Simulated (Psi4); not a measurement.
C$_{3}$H$_{2}$F$_{2}$ (SMILES C=C=C(F)F), singlet, geometry from GFN2-xTB.

Input for Psi4:
```
memory 2 GB

molecule {
0 1
  C    -2.17375340    0.01530894   -0.01188252
  C    -0.87978136    0.00619597   -0.00480920
  C     0.41597950   -0.00292959    0.00227389
  F     1.19267818    1.03952717   -0.30069797
  F     1.17456058   -1.05619876    0.31363815
  H    -2.73690941   -0.23918534   -0.89666413
  H    -2.74290786    0.27777766    0.86670949
}

set basis def2-svp
set freeze_core true

energy('mp3')
print_variables()
```

Q: What does this run give for the total energy, nuclear repulsion energy, number of basis functions, MP2 correlation energy?

A: 
```
Quantity                          Value
-------------------------  ------------
total energy               -314.0676 Eh
nuclear repulsion energy    155.6151 Eh
number of basis functions            80
MP2 correlation energy       -0.7450 Eh
```
